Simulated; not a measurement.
## One step, several reactants

1,1-elimination: in every member these bonds form or tighten: H–N; these break or loosen: H–Si, N–Si. Only the spectator groups change.

Gas-phase electronic energies, without zero-point energy, by CCSD(T) at an estimated basis limit (MP2 extrapolated from triple and quadruple zeta, plus CCSD(T) − MP2 in triple zeta); the program, def2-TZVPP and QZVPP, frozen cores, on PBE0-D4/def2-TZVP structures. Extrapolation: Hartree–Fock as exp(−7.88 √X), correlation as X^−2.97. All energies, in eV, count from the reactant; the end structure is reached by relaxing down from the saddle. Brackets give SMILES, or, where every atom is bracketed, only which atoms are joined. Steps whose reference was doubtful or whose search ended elsewhere are left out.

| reactants | products | saddle | end structure |
| --- | --- | --- | --- |
| SiNH₅ ([NH2][SiH3]) | SiH₂ + NH₃, still joined by a dative N–Si bond | 3.267 | 1.610 |
| SiNH₅O₂ ([NH2][SiH]([OH])[OH]) | SiH₂O₂ ([OH][Si][OH]) + NH₃, still joined by a dative N–Si bond | 3.413 | 1.709 |
| CH₇NSi ([CH3][NH][SiH3]) | CH₅N ([CH3][NH2]) + SiH₂, still joined by a dative N–Si bond | 3.099 | 1.428 |
| CH₆ClNSi ([CH3][NH][SiH2][Cl]) | CH₅N ([CH3][NH2]) + SiHCl ([SiH][Cl]), still joined by a dative N–Si bond | ? | 1.365 |
| C₂H₉NSi (CN[SiH2]C) | CH₄Si ([CH3][SiH]) + CH₅N ([CH3][NH2]), still joined by a dative N–Si bond | 3.161 | 1.643 |

Problem. Fit a straight line of the saddle against the end structure to the 4 complete rows, and use it to predict the missing value.

Solution. Means: x̄ = 1.597, ȳ = 3.235. Σ(x − x̄)(y − ȳ) = 0.03993 and Σ(x − x̄)² = 0.04339, so the slope is 0.920 (correlation 0.81, a loose relation). For x = 1.365: y = 3.235 + 0.920 × (1.365 − (1.597)) = 3.022 eV. The calculation gives 3.126 eV, so the line misses by 0.104 eV (this x lies outside the fitted range).

Losses and insertions of silylenes and their heavier kin drive the gas-phase chemistry of silicon and germanium vapour deposition.

The T1 diagnostic stays at or below 0.014. The restricted Hartree–Fock reference is unstable towards an unrestricted one at one or more of these structures.

For scale, one of the runs: CCSD(T)/def2-TZVPP, 261 basis functions, launched by `dft run in.yaml --threads 4 --pin off --events-out ev --progress --plain --max-ram 9574MiB`. The run took 2.2 min on 4 CPU threads of an Arm Neoverse V2 (shared host), with 6.2 GiB of host memory at its peak.
